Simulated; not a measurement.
**Molecular dynamics of Si$_{16}$H$_{4}$Ru**

Input file:

```yaml
accuracy: low
crystal:
  lattice:
    - [7.67918, 0.0, 0.0]
    - [3.83959, 6.650365, 0.0]
    - [0.0, 0.0, 16.418765]
  atoms:
    - { symbol: H, position: [0.1666667, 0.1666667, 0.0609059] }
    - { symbol: H, position: [0.6666667, 0.1666667, 0.0609059] }
    - { symbol: H, position: [0.1666667, 0.6666667, 0.0609059] }
    - { symbol: H, position: [0.6666667, 0.6666667, 0.0609059] }
    - { symbol: Si, position: [0.1666667, 0.1666667, 0.1522648] }
    - { symbol: Si, position: [0.6666667, 0.1666667, 0.1522648] }
    - { symbol: Si, position: [0.1666667, 0.6666667, 0.1522648] }
    - { symbol: Si, position: [0.6666667, 0.6666667, 0.1522648] }
    - { symbol: Si, position: [-0.16182517, 0.33822077, 0.20376642] }
    - { symbol: Si, position: [0.33394052, 0.32936501, 0.19907193] }
    - { symbol: Si, position: [-0.17064849, 0.83396577, 0.1990923] }
    - { symbol: Si, position: [0.34238152, 0.84236816, 0.20462635] }
    - { symbol: Si, position: [-0.23284468, 0.26703613, 0.36630474] }
    - { symbol: Si, position: [0.28930972, 0.27267207, 0.33571953] }
    - { symbol: Si, position: [-0.22726003, 0.78951978, 0.33578949] }
    - { symbol: Si, position: [0.2210926, 0.72170236, 0.31424966] }
    - { symbol: Si, position: [-0.04707802, -0.06798129, 0.40247247] }
    - { symbol: Si, position: [0.4119663, -0.08803891, 0.3491219] }
    - { symbol: Si, position: [-0.06556075, 0.43467351, 0.33040953] }
    - { symbol: Si, position: [0.43183701, 0.45306874, 0.4021158] }
    - { symbol: Ru, position: [0.28401185, 0.78381694, 0.44755998] }
basis:
  ecutwfc: 420.0
kpoints:
  mp_grid: { grid: [2, 2, 1] }
hamiltonian:
  xc: pbesol
  pseudopotentials: { kind: paw, paw: { folder: soft_1 } }
scf:
  occupations: { method: fermi_dirac, width: 0.05 }
  lower_state_search: "off"
md:
  timestep: 0.5
  n_steps: 90
  ensemble: nvt_nose_hoover
  temperature: 300.0
  initial_velocities: maxwell_boltzmann
  seed: 944495
  nose_hoover: { tau: 200.0, chain_length: 3 }
  constraints: [{ sites: [0, 1, 2, 3, 4, 5, 6, 7] }]
```

Command:

```bash
$ dft run input.yaml --threads 1 --pin off --max-ram 3072MiB --backend cpu --events-out ev --progress --plain --runs-dir out
```

It starts from a partly relaxed structure (largest force component 0.17 eV/Å).

Output, in part (step lines):

```
md step     0: t =     0.00 fs  T =   300.0 K  F+E_penalty+E_count = -15815.73658407 eV  E_kin = 0.504114 eV  conserved = -15815.23247008 eV  (12 SCF iters)
md step     1: t =     0.50 fs  T =   300.3 K  F+E_penalty+E_count = -15815.73712525 eV  E_kin = 0.504655 eV  conserved = -15815.23246999 eV  (5 SCF iters)
md step     2: t =     1.00 fs  T =   300.0 K  F+E_penalty+E_count = -15815.73664349 eV  E_kin = 0.504174 eV  conserved = -15815.23246953 eV  (5 SCF iters)
md step     3: t =     1.50 fs  T =   299.1 K  F+E_penalty+E_count = -15815.73514455 eV  E_kin = 0.502676 eV  conserved = -15815.23246880 eV  (5 SCF iters)
md step     4: t =     2.00 fs  T =   297.7 K  F+E_penalty+E_count = -15815.73263967 eV  E_kin = 0.500172 eV  conserved = -15815.23246780 eV  (5 SCF iters)
md step     5: t =     2.50 fs  T =   295.6 K  F+E_penalty+E_count = -15815.72914558 eV  E_kin = 0.496679 eV  conserved = -15815.23246645 eV  (2 SCF iters)
md step     6: t =     3.00 fs  T =   292.9 K  F+E_penalty+E_count = -15815.72468433 eV  E_kin = 0.492220 eV  conserved = -15815.23246475 eV  (4 SCF iters)
md step     7: t =     3.50 fs  T =   289.7 K  F+E_penalty+E_count = -15815.71928315 eV  E_kin = 0.486821 eV  conserved = -15815.23246272 eV  (2 SCF iters)
[... lines left out ...]
md step    90: t =    45.00 fs  T =   231.8 K  F+E_penalty+E_count = -15815.61665880 eV  E_kin = 0.389522 eV  conserved = -15815.23243228 eV  (6 SCF iters)
```

The steps, from the saved trajectory:

```csv
time (fs),T (K),potential energy less start (eV),conserved less start (meV/atom)
0.0,300,0.000,0.00
1.5,299,0.001,0.00
3.0,293,0.012,0.00
4.5,282,0.031,0.00
6.0,266,0.057,0.00
7.5,247,0.090,0.00
9.0,225,0.126,0.00
10.5,201,0.166,0.00
12.0,177,0.206,0.00
13.5,154,0.245,0.00
15.0,133,0.281,0.00
16.5,114,0.313,0.01
18.0,99,0.339,0.01
19.5,88,0.357,0.01
21.0,81,0.369,0.01
22.5,78,0.373,0.01
24.0,80,0.370,0.01
25.5,86,0.360,0.01
27.0,96,0.344,0.00
28.5,108,0.323,0.00
30.0,123,0.299,0.00
31.5,138,0.273,0.00
33.0,155,0.246,0.00
34.5,171,0.219,0.00
36.0,186,0.195,0.00
37.5,199,0.172,0.00
39.0,211,0.153,0.00
40.5,220,0.139,0.00
42.0,226,0.128,0.00
43.5,230,0.122,0.00
45.0,232,0.120,0.00
```

The run went to its last step. The conserved energy stayed within 0.0056 meV per atom of its start (net change 0.0018 meV per atom), so the integration is sound. The mean temperature of the second half is 47 % below the set value. A run of 0.045 ps of so small a system gives no equilibrium averages. Limits of this set-up: thin slab, slab without dipole correction, PAW files made for another functional, low accuracy level.

Mean squared displacements from the first frame to the last: H 0.00 Å², Si 0.01 Å², Ru 0.01 Å².

Last frame:

```xyz
21
Lattice="7.6792 0.0000 0.0000 3.8396 6.6504 0.0000 0.0000 0.0000 16.4188" Properties=species:S:1:pos:R:3
H 1.920 1.108 1.000
H 5.759 1.108 1.000
H 3.840 4.434 1.000
H 7.679 4.434 1.000
Si 1.920 1.108 2.500
Si 5.759 1.108 2.500
Si 3.840 4.434 2.500
Si 7.679 4.434 2.500
Si 0.076 2.250 3.284
Si 3.844 2.222 3.257
Si 1.891 5.558 3.244
Si 5.805 5.570 3.298
Si -0.696 1.754 6.082
Si 3.272 1.878 5.557
Si 1.319 5.293 5.489
Si 4.630 4.822 5.194
Si -0.582 -0.490 6.678
Si 2.877 -0.492 5.854
Si 1.127 2.914 5.458
Si 5.085 3.026 6.610
Ru 5.264 5.293 7.381
```

Time of the run: 12 min on 1 thread of Intel(R) Xeon(R) Platinum 8259CL CPU @ 2.50GHz (Skylake/Cascade Lake), with other jobs on the host, peak memory 1.1 GiB.
